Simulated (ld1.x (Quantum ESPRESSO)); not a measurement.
Pseudopotential generation for nitrogen: ultrasoft, PBE, scalar-relativistic.

- Element: nitrogen
- Generator: ld1.x (Quantum ESPRESSO) 7.5
- Type: ultrasoft
- Functional: PBE
- Relativity: scalar-relativistic
- Frozen core: [He]
- Valence charge: 5
- Reference configuration: 2s2 2p1.5 (charge +1.5)
- Partial waves: 2s (bound): rc 0.35 bohr; 2s channel at -2.15 Ry: rc 0.35 bohr; 2p (bound): rcut 1.70, rcutus 2.10 bohr; 2p channel at 0.05 Ry: rcut 1.70, rcutus 2.10 bohr
- Local potential: all-electron potential smoothed inside 0.40 bohr (lloc = -1)
- Core correction: none
- Augmentation charge: PSQ, radius 0.35 bohr

All-electron outer shells of the reference configuration (PBE, scalar-relativistic, ld1.x):

```
shell  level (eV)  outermost node (bohr)  outermost maximum (bohr)
   2s      -40.50                   0.32                      0.97
   2p      -28.73                      –                      0.89
```

(1) Does this generation succeed?

## Answers

(1) No. ld1.x (Quantum ESPRESSO) 7.5 stopped with "run_pseudo: Errors in PS-KS equation": the pseudo-atom solver did not find the valence states with the expected number of nodes, which is the usual sign of a ghost state. Before that it printed "Warning: n=1, l=0 expected 0 nodes, found 2".

Run time: the run behind this lasted 0.64 s of wall time on one thread (processor not recorded).
